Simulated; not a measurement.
The nobelium ion No4+, configuration [Hg] 5f14 6p4 (not the ground configuration). All-electron calculation, scalar-relativistic Kohn-Sham, BLYP, spin-polarised, spherical densities, finite nucleus; open shells are filled with parallel spins first (spin-orbit coupling, left out, can overturn this in heavy ions); Fermi nuclear charge, rms radius 5.9 fm (estimated from 0.836 A^(1/3) + 0.57 fm). Program: a radial shooting solver on a logarithmic mesh with Libxc functionals.

Normalised radial functions P(r) = r R(r), r in bohr:

r,6s up,5f down
0.002103,0.1365,0.0000
0.002428,0.1431,0.0000
0.002804,0.1486,0.0000
0.003265,0.1529,0.0000
0.00377,0.1548,0.0000
0.004354,0.1541,0.0000
0.005029,0.1500,0.0000
0.005854,0.1412,0.0000
0.006761,0.1278,0.0001
0.007808,0.1087,0.0001
0.009017,0.0834,0.0002
0.01041,0.0515,0.0003
0.01212,0.0110,0.0005
0.014,-0.0329,0.0009
0.01617,-0.0803,0.0015
0.01867,-0.1281,0.0024
0.02157,-0.1720,0.0040
0.02511,-0.2078,0.0066
0.029,-0.2249,0.0105
0.03349,-0.2187,0.0166
0.03867,-0.1838,0.0259
0.04466,-0.1179,0.0397
0.05199,-0.0181,0.0611
0.06005,0.0940,0.0898
0.06935,0.2042,0.1291
0.08009,0.2869,0.1805
0.09249,0.3151,0.2447
0.1077,0.2625,0.3246
0.1244,0.1305,0.4068
0.1436,-0.0595,0.4859
0.1659,-0.2591,0.5486
0.1915,-0.4021,0.5777
0.223,-0.4224,0.5525
0.2575,-0.2855,0.4605
0.2974,-0.0202,0.2962
0.3435,0.2935,0.0663
0.3967,0.5413,-0.2083
0.4618,0.6153,-0.5103
0.5333,0.4551,-0.7673
0.6159,0.1022,-0.9594
0.7113,-0.3425,-1.0645
0.8281,-0.7716,-1.0775
0.9564,-1.0346,-1.0112
1.104,-1.1144,-0.8917
1.276,-1.0278,-0.7436
1.473,-0.8313,-0.5883
1.715,-0.5809,-0.4338
1.981,-0.3636,-0.3067
2.287,-0.1992,-0.2036
2.642,-0.0944,-0.1257
3.051,-0.0381,-0.0712
3.552,-0.0120,-0.0348
4.102,-0.0032,-0.0154
4.737,-0.0007,-0.0058

6s up: eigenvalue -107.60 eV, 5 radial nodes at r = 0.0126, 0.0533, 0.138, 0.300, 0.637 bohr, <r> = 1.19 bohr, 90 % of the charge inside 1.69 bohr. 5f down: eigenvalue -48.609 eV, 1 radial node at r = 0.356 bohr, <r> = 1.00 bohr, 90 % of the charge inside 1.58 bohr.

Run time: the run behind this needed 0.34 s (wall time) on one thread (processor not recorded).
